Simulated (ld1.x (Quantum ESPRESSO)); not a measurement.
Pseudopotential generation for tin: ultrasoft, PBE, scalar-relativistic.

The input file (ld1.x (Quantum ESPRESSO) 7.5):

```
&input
   title='Sn', zed=50., rel=1, dft='PBE', iswitch=3,
   config='[Kr] 4d10 5s2 5p2 5d-2',
   nld=3, rlderiv=2.45, eminld=-3.0, emaxld=5.0, deld=0.02
 /
 &inputp
   pseudotype=3, tm=.true., lloc=-1, rcloc=1.80,
   nlcc=.false.,
   which_augfun='PSQ', rmatch_augfun=1.50,
   file_pseudopw='Sn.UPF', file_wfcaegen='ae.wfc', file_wfcncgen='nc.wfc', file_beta='beta', file_chi='chi', file_wfcusgen='us.wfc'
 /
6
5S  1  0   2.00   0.00  2.10  2.25  0.0
5S  1  0   0.00   0.05  2.10  2.25  0.0
5P  2  1   2.00   0.00  2.05  2.25  0.0
5P  2  1   0.00   0.50  2.05  2.25  0.0
5D  3  2  -2.00   0.40  1.70  2.20  0.0
5D  3  2  -2.00   1.05  1.70  2.20  0.0
 &test
   configts(1)='5s2 5p2'
 /
```

Command:

```bash
ld1.x < Sn.in > Sn.out
```

Output (shortened: banner, matrices, multipoles, cross overlaps and the repeated all-electron block are left out):

```
[... start of the log left out ...]
     s(1S/1S) =  1.000000  <r> =   0.0291  <r2> =    0.0011  r(max) =   0.0188
     s(2S/2S) =  1.000000  <r> =   0.1255  <r2> =    0.0186  r(max) =   0.1054
     s(2P/2P) =  1.000000  <r> =   0.1096  <r2> =    0.0147  r(max) =   0.0853
     s(3S/3S) =  1.000000  <r> =   0.3393  <r2> =    0.1317  r(max) =   0.3090
     s(3P/3P) =  1.000000  <r> =   0.3377  <r2> =    0.1323  r(max) =   0.3013
     s(4S/4S) =  1.000000  <r> =   0.8186  <r2> =    0.7582  r(max) =   0.7412
     s(4P/4P) =  1.000000  <r> =   0.8859  <r2> =    0.8969  r(max) =   0.7890
     s(3D/3D) =  1.000000  <r> =   0.3146  <r2> =    0.1175  r(max) =   0.2498
     s(4D/4D) =  1.000000  <r> =   1.0991  <r2> =    1.4383  r(max) =   0.8829
     s(5S/5S) =  1.000000  <r> =   2.3966  <r2> =    6.5684  r(max) =   2.0147
     s(5P/5P) =  1.000000  <r> =   3.2510  <r2> =   12.4120  r(max) =   2.5548

     ------------------------ End of All-electron run ------------------------

     --------------------- Generating US pseudopotential ---------------------

      Generating local potential from pseudized AE potential:
      Matching radius rcloc =   1.8000

      Local pseudo, rcloc= 1.800 Estimated cut-off energy=     7.70 Ry
      Wfc-us  5S rcutus= 2.255  Estimated cut-off energy=     9.11 Ry
      Wfc-us  5S rcutus= 2.255  Estimated cut-off energy=    10.72 Ry
      Wfc-us  5P rcutus= 2.255  Estimated cut-off energy=    14.35 Ry
      Wfc-us  5P rcutus= 2.255  Estimated cut-off energy=    15.47 Ry
      Wfc-us  5D rcutus= 2.199  Estimated cut-off energy=    20.71 Ry
      Wfc-us  5D rcutus= 2.199  Estimated cut-off energy=    21.40 Ry

     Q pseudized with Bessel functions
     Expected ecutrho=     159.4752 due to l1=  2   l2=  2

 %%%%%%%%%%%%%%%%%%%%%%%%%%%%%%%%%%%%%%%%%%%%%%%%%%%%%%%%%%%%%%%%%%%%%%%%%%%%%%
     Error in routine chargeps (1):
     negative rho
 %%%%%%%%%%%%%%%%%%%%%%%%%%%%%%%%%%%%%%%%%%%%%%%%%%%%%%%%%%%%%%%%%%%%%%%%%%%%%%

     stopping ...
```

The run stopped because the spherical valence density built from the smooth waves and the augmentation charge turned negative at some radius.

The run took about 0.14 s on one core of a shared server CPU.
